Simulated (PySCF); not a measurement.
## From computed data to an observable: refractive index and permittivity of the vapour

B(F)(OH)2(NH3) (BFH5NO2), SMILES N.OB(O)F (of its parts, which are bonded in the computed structure), neutral, multiplicity 1.

Geometry optimised at B3LYP-D3(BJ)/def2-SVP. The structure was generated by enumeration; whether it is a known compound was not checked. Other conformers were not sampled.

B3LYP/def2-TZVP run with PySCF gives a mean static polarisability of 33.7 bohr³ and a dipole moment of 3.94 D. Take an ideal gas at 298.15 K and 0.01 bar, whether or not the substance is that volatile.

Work out n − 1 in the optical limit and the static ε − 1.


Polarisability volume α' = 33.7 × 0.148185 = 4.99 Å³. Number density N = p/kT = 2.43e-7 Å⁻³.
Dilute limit of Lorentz–Lorenz: n − 1 = 2π N α' = 7.6e-6.
Orientation term of Debye: μ²/(3kT) = 8.098 Å³ × μ²(D²) = 125.71 Å³.
ε − 1 = 4π N (α' + μ²/3kT) = 0.00040. Orientation of the dipole supplies 96 % of the static response; it can't follow optical fields. Vibrational polarisation and dispersion are left out.
